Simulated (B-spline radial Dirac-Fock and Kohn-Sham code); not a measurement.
## EELS cross sections of the Ta M1 edge

System: the Ta atom in the configuration [Xe] 4f14 5d3 6s2. Model: the first Born approximation with generalised oscillator strengths from a Dirac-Hartree-Slater potential (longitudinal and transverse terms; continuum final states only, so no white lines or fine structure). Program: a radial B-spline solver. The edge is taken at 2708.0 eV (tabulated value).

Input of the calculation (task.json; shells as n, l, electrons):

```json
{"items": [{
  "Z": 73,
  "q": 0,
  "cfg": [[1, 0, 2], [2, 0, 2], [2, 1, 6], [3, 0, 2], [3, 1, 6], [3, 2, 10], [4, 0, 2], [4, 1, 6], [4, 2, 10], [4, 3, 14], [5, 0, 2], [5, 1, 6], [5, 2, 3], [6, 0, 2]],
  "A": 181,
  "rrms": 5.3507,
  "do": "eels",
  "beams": [[60, 5], [60, 20], [60, 100], [80, 5], [100, 10], [100, 100], [120, 10], [120, 20], [120, 100], [200, 10], [200, 20], [200, 100], [300, 5], [300, 50]],
  "edges": {"M1": 2708.0}
}]}
```

Command: `python xray2_run.py task.json out`

Edge shape dσ/dE in barn per eV:

| E − edge (eV) | 60 kV, 5 mrad | 80 kV, 5 mrad | 300 kV, 5 mrad |
| --- | --- | --- | --- |
| 1 | 0.00588 | 0.00797 | 0.0330 |
| 3 | 0.00571 | 0.00773 | 0.0320 |
| 6 | 0.00552 | 0.00747 | 0.0308 |
| 10 | 0.00537 | 0.00724 | 0.0298 |
| 15 | 0.00525 | 0.00708 | 0.0291 |
| 20 | 0.00520 | 0.00700 | 0.0288 |
| 30 | 0.00515 | 0.00695 | 0.0286 |
| 40 | 0.00513 | 0.00691 | 0.0286 |
| 50 | 0.00507 | 0.00684 | 0.0283 |
| 65 | 0.00495 | 0.00668 | 0.0277 |
| 80 | 0.00483 | 0.00651 | 0.0270 |
| 100 | 0.00468 | 0.00632 | 0.0263 |
| 125 | 0.00452 | 0.00610 | 0.0255 |
| 150 | 0.00435 | 0.00587 | 0.0246 |
| 200 | 0.00403 | 0.00545 | 0.0230 |
| 250 | 0.00375 | 0.00507 | 0.0216 |
| 300 | 0.00348 | 0.00471 | 0.0202 |

For the first setting the maximum lies 1 eV above the edge. The intensity 300 eV above the edge is 59 % of the maximum.
